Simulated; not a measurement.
NbCpOF2 (C5H5F2NbO), 14 atoms. Hardware: 2 threads of AMD EPYC 7R13 on a shared host and a share (18 GiB) of an NVIDIA H100 80GB HBM3.

In the def2 sets Nb takes a core potential; there is no spin–orbit coupling. Correlated methods freeze 8 core orbitals; core or outer-core shells of Nb are correlated, in sets that lack core-valence functions.

(1) How many basis functions does each of these runs have, and roughly what does it cost? B97M-V/def2-TZVPD, charge -1 doublet at the geometry of the charge 0 singlet, energy, from earlier orbitals; r2SCAN-D4/def2-TZVP, charge 0 triplet at the geometry of the charge 0 singlet, energy, from earlier orbitals; PBE-D4/def2-TZVP, charge 1 doublet, energy, from earlier orbitals; RPA@PBE/def2-TZVP, charge 0 singlet, energy, from earlier orbitals; PBE-D4/def2-TZVPD, charge 0 singlet, energy, from earlier orbitals; PBE-D4/def2-TZVP, charge 1 doublet at the geometry of the charge 0 singlet, energy, from earlier orbitals; MP2/def2-TZVP, charge 0 singlet, energy, from earlier orbitals; B97M-V/def2-TZVP, charge 1 doublet at the geometry of the charge 0 singlet, energy, from earlier orbitals; PBE0-D4/def2-TZVPD, charge 0 singlet, energy, from earlier orbitals; PBE-D4/def2-TZVP, charge 0 triplet at the geometry of the charge 0 singlet, energy, from earlier orbitals; HSE06-D4/def2-TZVP, charge 0 singlet, energy, from earlier orbitals; PBE0-D4/def2-TZVP, charge 0 triplet at the geometry of the charge 0 singlet, energy.

Answers

(1) Other jobs shared the machine, so times can vary by a factor of up to 3.

```
                                                                                                         run  functions  fitting or Cholesky vectors  wall time  peak host memory (GiB)
                                          RPA@PBE/def2-TZVP, charge 0 singlet, energy, from earlier orbitals        318                         2219      5.5 s                     1.6
                                          PBE-D4/def2-TZVPD, charge 0 singlet, energy, from earlier orbitals        390                         2021        7 s                    0.88
                                              MP2/def2-TZVP, charge 0 singlet, energy, from earlier orbitals        318                         2219        7 s                    0.85
   B97M-V/def2-TZVP, charge 1 doublet at the geometry of the charge 0 singlet, energy, from earlier orbitals        318                         1901      7.5 s                     1.2
   PBE-D4/def2-TZVP, charge 0 triplet at the geometry of the charge 0 singlet, energy, from earlier orbitals        318                         1901      7.5 s                    0.91
                                         PBE0-D4/def2-TZVPD, charge 0 singlet, energy, from earlier orbitals        390                         2074        8 s                    0.87
r2SCAN-D4/def2-TZVP, charge 0 triplet at the geometry of the charge 0 singlet, energy, from earlier orbitals        318                         1901        8 s                     1.1
                                         HSE06-D4/def2-TZVP, charge 0 singlet, energy, from earlier orbitals        318                         1954      8.5 s                    0.86
   PBE-D4/def2-TZVP, charge 1 doublet at the geometry of the charge 0 singlet, energy, from earlier orbitals        318                         1901      8.5 s                    0.92
                                           PBE-D4/def2-TZVP, charge 1 doublet, energy, from earlier orbitals        318                         1901       12 s                    0.92
                         PBE0-D4/def2-TZVP, charge 0 triplet at the geometry of the charge 0 singlet, energy        318                         1954       14 s                    0.99
 B97M-V/def2-TZVPD, charge -1 doublet at the geometry of the charge 0 singlet, energy, from earlier orbitals        390                         2021       21 s                     1.3
```
